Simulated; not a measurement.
Reactions of `C=C(C)[SiH2][SiH3]`.

Calculated with an electronic-structure code (gas phase, PBE0-D4/def2-TZVP geometries, no zero-point term in ΔE). CBS: MP2 limit from def2 TZ/QZ plus the TZ coupled-cluster correction, frozen cores. This one scheme is used for every species. For Ga, Mg outer-core shells are correlated without core-valence functions, which leaves a few kJ/mol of doubt a bond. Scalar relativity is left out up to krypton. One conformer a species, not always the lowest.

(1) Order these by ΔE at CCSD(T)/CBS, lowest first. (An estimate is asked.)
A. `C=C(C)[SiH2][SiH3]` + `C=CN[SiH2]Cl` → `C=CN([SiH3])[SiH2]Cl` + `C=C(C)[SiH3]`
B. `C=C(C)[SiH2][SiH3]` + NH₃ → `C=C(N)[SiH2][SiH3]` + CH₄
C. `C=C(C)[SiH2][SiH3]` + `OBCl` → `[SiH3][SiH2]OBCl` + `C=CC`
D. `C=C(C)[SiH2][SiH3]` + `[CH3][Mg][OH]` → `[CH3][Mg][O][SiH3]` + `C=C(C)[SiH3]`
E. `C=C(C)[SiH2][SiH3]` + BH₃ → `BC(=C)[SiH2][SiH3]` + CH₄
F. `C=C(C)[SiH2][SiH3]` + `[OH][Ga]([F])[SH]` → `C[O][Ga]([F])[SH]` + `C=C[SiH2][SiH3]`
G. `C=C(C)[SiH2][SiH3]` + `C=[N][AlH][SiH3]` → `C=[N][Al]([SiH3])[SiH3]` + `C=C(C)[SiH3]`
H. `C=C(C)[SiH2][SiH3]` + `[SiH3]S` → `C=C(C)S[SiH3]` + `[SiH3][SiH3]`

Largest T1 diagnostic: 0.016, for `C=[N][Al]([SiH3])[SiH3]`.

Results:

(1) D (-29.3 kcal/mol), C (-18.4 kcal/mol), E (-16.5 kcal/mol), A (-8.6 kcal/mol), G (-2.3 kcal/mol), B (+2.8 kcal/mol), H (+7.9 kcal/mol), F (+17.1 kcal/mol).

Wall-clock times of runs on species here: PBE0-D4/def2-TZVP vibrational analysis (17 runs), 1.7 s to 4.9 min each. They ran on 2 to 4 threads of various AMD EPYC, Arm Neoverse and Intel Xeon processors (where recorded), plus one NVIDIA H100 GPU for one of the runs. Some shared hosts and GPUs; development build.
